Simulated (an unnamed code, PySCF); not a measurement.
Reaction 2 R1 + R2 → 2 P1, each structure at its B3LYP-D3(BJ)/def2-TZVP stationary point, reached from a drawn start (curvature not checked).
R1, MoO2 (SMILES [O]=[Mo]=[O]) (charge 0, multiplicity 3):
```csv
atom,x (Å),y (Å),z (Å)
Mo,0.0039,0.0053,-0.6116
O,1.4252,-0.0062,0.3150
O,-1.4291,0.0009,0.2966
```
P1: MoO3 (SMILES [O]=[Mo](=[O])=[O]), charge 0, multiplicity 1.
R2: O2 (SMILES O=O), charge 0, multiplicity 3.

| level | reaction energy (kJ/mol) | cost |
|---|---|---|
| SVWN5/def2-TZVPP | -786.5 | ×0.8 |
| BLYP-D3(BJ)/def2-TZVPP | -698.2 | ×1 |
| revPBE/def2-TZVPP | -664.8 | ×1 |
| revPBE-D3(BJ)/def2-TZVPP | -677.5 | ×1 |
| r2SCAN/def2-TZVPP | -662.5 | ×2 |
| B97M-V/def2-TZVPP | -687.6 | ×2 |
| CAM-B3LYP/def2-TZVPP | -603.0 | ×1 |
| CAM-B3LYP-D3(BJ)/def2-TZVPP | -607.7 | ×1 |
| B2PLYP/def2-TZVPP | -703.0 | ×2 |
| MP2/def2-QZVPP | -1537.1 | - |
| SCS-MP2/def2-QZVPP | -1556.0 | - |
| CCSD/def2-TZVPP | -669.1 | - |
| CCSD(T)/def2-TZVPP | -806.0 | ×8 |
| CCSD(T)/def2-QZVPP | -820.7 | ×30* |

P less R. No zero-point or thermal terms; singlets are restricted closed shells; open shells are unrestricted; no spin–orbit coupling. The spin states of the d-block species are the ones drawn and need not be the lowest.

Cores are frozen in the correlated methods.

Doubts at one or more of the structures used: a spin-contaminated determinant (MP2/def2-QZVPP, SCS-MP2/def2-QZVPP, CCSD/def2-TZVPP, CCSD(T)/def2-TZVPP, CCSD(T)/def2-QZVPP); T1 above 0.05 (CCSD/def2-TZVPP, CCSD(T)/def2-TZVPP, CCSD(T)/def2-QZVPP); a doubt about the state reached (CCSD/def2-TZVPP, CCSD(T)/def2-TZVPP, CCSD(T)/def2-QZVPP).

The values were computed with the unnamed code (Gaussian basis) for Hartree–Fock, density functionals and correlated methods; PySCF for the D3/D4 terms. All values are computed, each at the level named. Elements past Kr take the def2 small-core potentials, without spin–orbit coupling.

Costs are rough ratios of core time to PBE/def2-TZVPP (about 14 s over the structures, on one shared machine); a dash marks a level with no comparable run of its own. A star marks coupled-cluster runs past 200 virtual orbitals, where the program's memory plan changes under this machine's limit, so their costs aren't comparable with smaller runs.

The unnamed code is a quantum-chemistry and plane-wave program.
